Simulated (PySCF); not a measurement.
Löwdin shares of the frontier orbitals

Species: Os(C5H4Me)(CO)2(GeH3), C₈H₁₀GeO₂Os (singlet state).
Geometry (PBE0-D3(BJ)/def2-SVP, Å), atoms numbered from 1 in this order:
```xyz
22
C8H10GeO2Os angstrom
Os    -0.484    0.022   -0.501
C      1.027    0.892    0.989
C      2.115    1.862    0.666
C     -0.288    1.209    1.438
C     -0.982   -0.015    1.728
C     -0.091   -1.090    1.459
C      1.141   -0.543    0.993
H      2.774    1.476   -0.124
H      2.734    2.050    1.557
H      1.702    2.822    0.329
H     -0.686    2.215    1.562
H     -1.997   -0.103    2.111
H     -0.312   -2.149    1.584
H      2.030   -1.109    0.721
C      0.457    0.280   -2.098
O      1.087    0.456   -3.046
C     -2.025    0.755   -1.282
O     -2.975    1.227   -1.728
Ge    -1.223   -2.177   -1.434
H     -2.307   -2.825   -0.533
H     -0.047   -3.187   -1.486
H     -1.815   -2.114   -2.861
```

Computed with TDDFT CAM-B3LYP/def2-SVPD, vertical, gas phase, core orbitals frozen in the response, def2 core potentials past Kr in PySCF. Spin–orbit coupling is left out.

Kohn–Sham orbitals with the atoms that hold most of them (Löwdin shares over 4%, at most four atoms; ? is withheld):

```json
{"orbital": "HOMO-3", "ε (eV)": "-9.28", "atoms": "Os1 53%, Ge19 12%, O16 6%, O18 6%"}
{"orbital": "HOMO-2", "ε (eV)": "-9.08", "atoms": "Os1 51%, Ge19 14%, H20 5%, H21 4%"}
{"orbital": "HOMO-1", "ε (eV)": "-8.40", "atoms": "?"}
{"orbital": "HOMO", "ε (eV)": "-7.89", "atoms": "?"}
{"orbital": "LUMO", "ε (eV)": "0.26", "atoms": "Os1 20%, C15 17%, C17 17%, O16 12%"}
{"orbital": "LUMO+1", "ε (eV)": "0.47", "atoms": "Os1 29%, Ge19 18%, C6 10%, H21 6%"}
{"orbital": "LUMO+2", "ε (eV)": "0.93", "atoms": "C15 15%, C2 12%, C7 12%, O16 10%"}
```

Task: Give the leading atoms of the HOMO-1.

Result: Os1 (bonded to 7 C and Ge) 50%; Ge19 (bonded to Os and 3 H) 7%; C7 (bonded to 2 C, Os and H) 7%; C5 (bonded to 2 C, Os and H) 6%. By element: osmium 50%, carbon 13% or more, germanium 7%.

Task: Which atoms hold the HOMO, and with what shares?

Result: Os1 (bonded to 7 C and Ge) 28%; Ge19 (bonded to Os and 3 H) 10%; C4 (bonded to 2 C, Os and H) 8%; C17 (bonded to O and Os) 8%. By element: osmium 28%, carbon 16% or more, germanium 10%.

Task: The HOMO–LUMO gap is 8.14 eV. Where does the response calculation put the lowest singlet, and from which orbitals?

Result: S1 is at 4.50 eV (f = 0.0002), 3.64 eV below the gap, made of HOMO→LUMO (85%). 

Task: One configuration dominates each of S1 and S4. Which, and how do the shares of the two leading atoms of either orbital change from the occupied to the empty one?

Result: 
- S1 (4.50 eV, f 0.0002), HOMO→LUMO (85%): Os1 28% → 20%, Ge19 10% → at most 12%, C15 at most 8% → 17%; the Löwdin share of osmium is 28% in HOMO and 20% in LUMO
- S4 (5.11 eV, f 0.0072), HOMO-1→LUMO+1 (72%): Os1 50% → 29%, Ge19 7% → 18%

Löwdin shares depend on the basis, the more so with diffuse functions.

Hardware: an Intel Xeon 6975P-C with 2 threads, shared host. Cost: 2.7 min wall, 5.8 min CPU (grids of density and orbitals included), 3.3 GiB resident at most.
